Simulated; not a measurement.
Reactions of CH$_{5}$NO$_{2}$Zn (`N[CH](O)[Zn][OH]`).

Isolated molecules relaxed with PBE0-D4/def2-TZVP; ΔE leaves out vibrations. CCSD(T)/CBS adds triple-zeta CCSD(T) − MP2 to the extrapolated MP2 energy (def2 sets, frozen cores). This one scheme is used for every species, atoms too. For atomizations the MP2-based limit and the directly extrapolated one differ by several kJ/mol either way, and by 10 to 25 for some Ge, Se and Sn compounds, so smaller differences from it don't rank the levels. Functionals use def2-TZVPP. No spin–orbit coupling; open shells (•) take unrestricted orbitals. Spin–orbit coupling would lower the free atoms: a little for C, O. Bonds to Ge, Zn are less sure, by a few kJ/mol each and by 10 to 20 or more in all where they break to atoms, as the def2 sets lack core-valence functions. Scalar relativity is left out up to krypton. One conformer a species, not always the lowest.

| reaction | CCSD(T)/CBS(def2) (kJ/mol) |
| --- | --- |
| `N[CH](O)[Zn][OH]` + `NB(F)F` → `[OH][Zn][B](F)F` + `NC(N)O` | ? |
| `N[CH](O)[Zn][OH]` → C• + 5 H• + N• + 2 O• + Zn (atom) | 3338 |
| `N[CH](O)[Zn][OH]` + `C[O][GeH3]` → `C[O][Zn][OH]` + `N[CH](O)[GeH3]` | -2 |
| `N[CH](O)[Zn][OH]` + `CN[SiH2]C=O` → `O=C[SiH2][Zn][OH]` + `CNC(N)O` | -15 |
| `N[CH](O)[Zn][OH]` + `NN([SiH3])[SiH3]` → `[OH][Zn][N]([SiH3])[SiH3]` + `NC(N)O` | -234 |

**Question.** Fill in the missing values. (Best estimate.)

**Answer.** The program gave: `N[CH](O)[Zn][OH]` + `NB(F)F` → `[OH][Zn][B](F)F` + `NC(N)O`: +108.2 kJ/mol.

Largest T1 diagnostic: 0.017, for Zn (atom).

Wall times of runs on species here (6 to 13 atoms): PBE0-D4/def2-TZVPP single point (12 runs), 1.7 to 4.3 s each; PBE0-D4/def2-TZVP relaxation (12 runs), 9.5 s to 2.3 min each; CCSD(T)/def2-TZVPP single point (7 runs), 20 s to 3.1 min each; PBE0-D4/def2-TZVP vibrational analysis (8 runs), 53 s to 3 min each. They ran on 2 to 4 threads of various AMD EPYC, Arm Neoverse and Intel Xeon processors (where recorded). Some hosts were shared, so the times are rough. The program was a development build.
